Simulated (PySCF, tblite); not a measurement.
Isomers of C9H7PS, one GFN2-xTB conformer each. Single-point energies are computed at PBE0/pcSseg-1 (PySCF, gas phase, no added dispersion term), electronic only.

```
            SMILES  GFN2-xTB relative energy (kJ/mol)
c1ccc(-c2cpcs2)cc1                                0.0
c1ccc(-c2cscp2)cc1                                1.5
```

Conformers: `[cH:1]1[cH:2][cH:3][c:4](-[c:5]2[cH:6][p:7][cH:8][s:9]2)[cH:10][cH:11]1` with C3–C4–C5–C6 25°; `[cH:1]1[cH:2][cH:3][c:4](-[c:5]2[cH:6][s:7][cH:8][p:9]2)[cH:10][cH:11]1` with C3–C4–C5–C6 -29°.

**Question.** What does PBE0/pcSseg-1 give for the same structures?

**Answer.** 
```csv
SMILES,PBE0/pcSseg-1 E (Eh),PBE0/pcSseg-1 (kJ/mol),GFN2-xTB (kJ/mol),point group
c1ccc(-c2cpcs2)cc1,-1085.94976,0.0,0.0,C1
c1ccc(-c2cscp2)cc1,-1085.94881,2.5,1.5,C1
```

Both levels put the same isomer lowest. Neighbours about 10 kJ/mol apart or less (c1ccc(-c2cpcs2)cc1 and c1ccc(-c2cscp2)cc1) can change places with a better method, another conformer or zero-point energy.

**Question.** Which frontier levels, dipoles and rotational constants go with these structures?

**Answer.** 
```json
{"SMILES": "c1ccc(-c2cpcs2)cc1", "HOMO (eV, PBE0/pcSseg-1)": "-6.54", "LUMO (eV)": "-1.67", "dipole (D)": "1.73", "A, B, C (MHz)": "2387, 497.6, 418.2"}
{"SMILES": "c1ccc(-c2cscp2)cc1", "HOMO (eV, PBE0/pcSseg-1)": "-6.65", "LUMO (eV)": "-1.43", "dipole (D)": "1.12", "A, B, C (MHz)": "2321, 497.4, 418.3"}
```

**Question.** What happens when harmonic zero-point energies from GFN2-xTB frequencies are added?

**Answer.** 
```tsv
SMILES	ZPE (kJ/mol)	electronic (kJ/mol)	with ZPE (kJ/mol)
c1ccc(-c2cpcs2)cc1	335.9	0.0	0.0
c1ccc(-c2cscp2)cc1	335.7	2.5	2.3
```

The zero-point energies span 0.2 kJ/mol. The order is unchanged.

Of two of the runs behind this (PBE0/pcSseg-1 NMR shielding; inputs of 18 atoms), the shorter took 2 min of wall time and the longer 3.2 min, on one thread (processor not recorded).
